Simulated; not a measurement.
A set of 12 reactions (hydrogenolysis), with CCSD(T)/CBS values in kJ/mol:

```csv
reaction,ΔE
`C=C[SiH2][SiH2]S` + H₂ → `C=C[SiH2][SiH3]` + H₂S,39.4
`C[Si]Br` + H₂ → `[SiH]Br` + CH₄,-14.6
`[F][Zn][CH2]BCl` + H₂ → `[F][ZnH]` + `CBCl`,-0.2
`FC1C=CCC1` + H₂ → `C1=CCCC1` + H–F,-87.8
`[OH][K]` + H₂ → `[KH]` + H₂O,107.2
`C[SiH2][SiH](O)Cl` + H₂ → `C[SiH2][SiH2]Cl` + H₂O,77.2
`FC[SiH](F)S` + H₂ → `C[SiH](F)S` + H–F,-145.6
`C=C[SiH2][Si](O)(O)F` + H₂ → `O[SiH](O)F` + `C=C[SiH3]`,-31.7
`CCNBN` + H₂ → `BNCC` + NH₃,61.6
`N#CC(F)CO` + H₂ → `N#CCCO` + H–F,-117.9
`CO[Si](N)([SiH3])Cl` + H₂ → `N[SiH]([SiH3])Cl` + CH₃OH,94.2
`C[SiH](Cl)Br` + H₂ → `C[SiH2]Br` + HCl,83.1
```

Isolated molecules relaxed with PBE0-D4/def2-TZVP; ΔE leaves out vibrations. CCSD(T)/CBS is the MP2 limit (def2-TZVPP, def2-QZVPP) plus CCSD(T) − MP2 in def2-TZVPP, frozen cores. This one scheme is used for every species. DFT in def2-TZVPP. B3LYP here is the variant with VWN-RPA as its local correlation; programs differ in this. For Br, K outer-core shells are correlated without core-valence functions, which leaves a few kJ/mol of doubt a bond. Scalar relativity is left out up to krypton. Each species was taken in one conformer, which may not be the lowest.

Problem. Give the mean, mean absolute and largest difference (level minus CCSD(T)/CBS, kJ/mol) for: r2SCAN-D4, B3LYP-D4, ωB97X-V, ωB97M-V, PBE, PBE0, HF/def2-TZVPP, SCS-MP2/def2-TZVPP, CCSD/def2-TZVPP, CCSD(T)/def2-TZVPP, HF/def2-QZVPP, SCS-MP2/def2-QZVPP, HF/CBS(def2), MP2/CBS(def2). (Best estimate.)

Solution. Computed: 
```tsv
level	mean	mean absolute	largest
r2SCAN-D4	6.0	7.5	15.8
B3LYP-D4	2.3	7.1	15.5
ωB97X-V	1.1	6.8	14.6
ωB97M-V	1.0	6.1	-16.9
PBE	-0.7	8.9	-16.8
PBE0	-4.9	7.3	-20.9
HF/def2-TZVPP	-17.2	18.5	-38.2
SCS-MP2/def2-TZVPP	-1.4	2.9	-10.8
CCSD/def2-TZVPP	-6.7	6.9	-19.1
CCSD(T)/def2-TZVPP	-2.7	4.2	-16.1
HF/def2-QZVPP	-16.9	17.9	-38.3
SCS-MP2/def2-QZVPP	0.0	2.2	-9.5
HF/CBS(def2)	-16.9	17.9	-38.4
MP2/CBS(def2)	4.8	8.3	17.8
```

The largest T1 diagnostic in the set is 0.018, for `[F][ZnH]` (customary mark 0.02).

CCSD(T)/CBS is a level of theory with its own doubt, and the functionals carry their triple-zeta basis error, so these figures describe this set and don't rank the functionals.

Wall-clock times of runs on species here (2 to 14 atoms): PBE0-D4/def2-TZVPP single point (34 runs), 0.05 to 8.5 s each on 2 to 4 threads, plus one NVIDIA H100 GPU for 2 of the runs; B97M-V/def2-TZVPP single point (28 runs), 0.15 to 20 s each on 2 to 4 threads; PBE0-D4/def2-TZVP relaxation (34 runs), 0.15 to 95 s each on 2 to 4 threads, plus one NVIDIA H100 GPU for 2 of the runs; PBE0-D4/def2-TZVP vibrational analysis (28 runs), 0.15 s to 7.9 min each on 2 to 4 threads. They ran on various AMD EPYC, Arm Neoverse and Intel Xeon processors (where recorded). Some hosts and some GPUs were shared, and the program was a development build.
